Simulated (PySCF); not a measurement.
H₂O₄S, charge +1, doublet, geometry from GFN2-xTB (a state made from the parent by changing its charge; the spin is typed, not shown lowest); PBE0/6-31G, IEF-PCM(water) (PySCF).

Input for PySCF:
```python
from pyscf import gto, scf, dft, solvent

mol = gto.M(
    atom='''
O    -0.46168540    1.41381257   -0.06143020
S    -0.01641528   -0.02565534   -0.00221345
O    -0.38349705   -0.82670899   -1.15698142
O    -0.67495931   -0.82754655    1.01425854
O     1.46703709    0.15744598    0.19699242
H    -1.38678335    1.66449126   -0.18551652
H     2.07426509   -0.59002988    0.27821697
''',
    basis='6-31g',
    charge=1,
    spin=1,
    verbose=4,
)

mf = dft.UKS(mol)
mf.xc = 'pbe0'
mf = mf.PCM()
mf.with_solvent.method = 'IEF-PCM'
mf.with_solvent.eps = 78.3553
mf.with_solvent.vdw_scale = 1.0
mf.kernel()
```

Problem. Write the output that PySCF gives for this input, abridged.

Solution. 
```
PySCF version 2.14.0

[INPUT] verbose = 4
[INPUT] num. atoms = 7
[INPUT] num. electrons = 49
[INPUT] charge = 1
[INPUT] spin (= nelec alpha-beta = 2S) = 1
[INPUT] symmetry False subgroup None
[INPUT] Mole.unit = angstrom
[INPUT] Symbol           X                Y                Z      unit          X                Y                Z       unit  Magmom
[INPUT]  1 O     -0.461685400000   1.413812570000  -0.061430200000 AA   -0.872458961710   2.671718548767  -0.116086253777 Bohr   0.0
[INPUT]  2 S     -0.016415280000  -0.025655340000  -0.002213450000 AA   -0.031020383458  -0.048481566233  -0.004182814290 Bohr   0.0
[INPUT]  3 O     -0.383497050000  -0.826708990000  -1.156981420000 AA   -0.724704394079  -1.562253575816  -2.186378015010 Bohr   0.0
[INPUT]  4 O     -0.674959310000  -0.827546550000   1.014258540000 AA   -1.275488241125  -1.563836334829   1.916670860101 Bohr   0.0
[INPUT]  5 O      1.467037090000   0.157445980000   0.196992420000 AA    2.772298314679   0.297529781614   0.372261722415 Bohr   0.0
[INPUT]  6 H     -1.386783350000   1.664491260000  -0.185516520000 AA   -2.620640725607   3.145432618132  -0.350575414382 Bohr   0.0
[INPUT]  7 H      2.074265090000  -0.590029880000   0.278216970000 AA    3.919792929846  -1.114994878510   0.525753876506 Bohr   0.0

nuclear repulsion = 292.650007624175
number of shells = 31
number of NR pGTOs = 142
number of NR cGTOs = 53
basis = 6-31g
ecp = {}

******** <class 'pyscf.solvent._attach_solvent.PCMUKS'> ********
method = PCMUKS
initial guess = minao
damping factor = 0
level_shift factor = 0
DIIS = <class 'pyscf.scf.diis.CDIIS'>
diis_start_cycle = 1
diis_space = 8
diis_damp = 0
SCF conv_tol = 1e-09
SCF conv_tol_grad = None
SCF max_cycles = 50
direct_scf = True
direct_scf_tol = 1e-13
number electrons alpha = 25  beta = 24
XC library pyscf.dft.libxc version 7.1.2
    S. Lehtola, C. Steigemann, M. J. T. Oliveira, and M. A. L. Marques,  SoftwareX 7, 1–5 (2018)
XC functionals = pbe0
    C. Adamo and V. Barone,  J. Chem. Phys. 110, 6158 (1999)
    M. Ernzerhof and G. E. Scuseria,  J. Chem. Phys. 110, 5029 (1999)
radial grids:
    Treutler-Ahlrichs [JCP 102, 346 (1995); DOI:10.1063/1.469408] (M4) radial grids

becke partition: Becke, JCP 88, 2547 (1988); DOI:10.1063/1.454033
pruning grids: <function nwchem_prune>
grids dens level: 3
symmetrized grids: False
atomic radii adjust function: <function treutler_atomic_radii_adjust>
small_rho_cutoff = 0
******** <class 'pyscf.solvent.pcm.PCM'> (In testing) ********

WARN: PCM is an experimental feature. It is still in testing.
Features and APIs may be changed in the future.

lebedev_order = 29 (302 grids per sphere)
eps = 78.3553
frozen = False
Set gradient conv threshold to 3.16228e-05
tot grids = 94824
PCM E_diel = -0.00150024084526758
Solvent Energy = -0.00150024084526758
init E= -701.329835704646

PCM E_diel = -0.221474435452492
Solvent Energy = -0.221474435452492
cycle= 1 E= -698.826838206973  delta_E=  2.5  |g|= 0.695  |ddm|= 2.28
PCM E_diel = -0.157874275435833
Solvent Energy = -0.157874275435833
cycle= 2 E= -698.814955911556  delta_E= 0.0119  |g|= 0.771  |ddm|= 1.92
PCM E_diel = -0.182778120993419
Solvent Energy = -0.182778120993419
cycle= 3 E= -699.077117400382  delta_E= -0.262  |g|= 0.0505  |ddm|= 0.979
PCM E_diel = -0.182539164527371
Solvent Energy = -0.182539164527371
cycle= 4 E= -699.078079440456  delta_E= -0.000962  |g|= 0.0292  |ddm|= 0.0766
PCM E_diel = -0.183121242838863
Solvent Energy = -0.183121242838863
cycle= 5 E= -699.078393955376  delta_E= -0.000315  |g|= 0.0124  |ddm|= 0.0332
PCM E_diel = -0.182753217706497
Solvent Energy = -0.182753217706497
cycle= 6 E= -699.078480949202  delta_E= -8.7e-05  |g|= 0.00218  |ddm|= 0.0155
PCM E_diel = -0.18272279738507
Solvent Energy = -0.18272279738507
cycle= 7 E= -699.078493970332  delta_E= -1.3e-05  |g|= 0.000485  |ddm|= 0.0095
PCM E_diel = -0.182709837527251
Solvent Energy = -0.182709837527251
cycle= 8 E= -699.078494829991  delta_E= -8.6e-07  |g|= 0.000336  |ddm|= 0.00271
PCM E_diel = -0.182708433069541
Solvent Energy = -0.182708433069541
cycle= 9 E= -699.078494875385  delta_E= -4.54e-08  |g|= 0.00024  |ddm|= 0.000518
PCM E_diel = -0.182706965197344
Solvent Energy = -0.182706965197344
cycle= 10 E= -699.078494907429  delta_E= -3.2e-08  |g|= 1.52e-05  |ddm|= 0.000347
PCM E_diel = -0.182706972069675
Solvent Energy = -0.182706972069675
cycle= 11 E= -699.078494907806  delta_E= -3.77e-10  |g|= 1.5e-05  |ddm|= 5.47e-05
PCM E_diel = -0.182706876946257
Solvent Energy = -0.182706876946257
Extra cycle  E= -699.078494907714  delta_E= 9.25e-11  |g|= 2.33e-05  |ddm|= 2.97e-05
converged SCF energy = -699.078494907714  <S^2> = 0.75898815  2S+1 = 2.008968
```
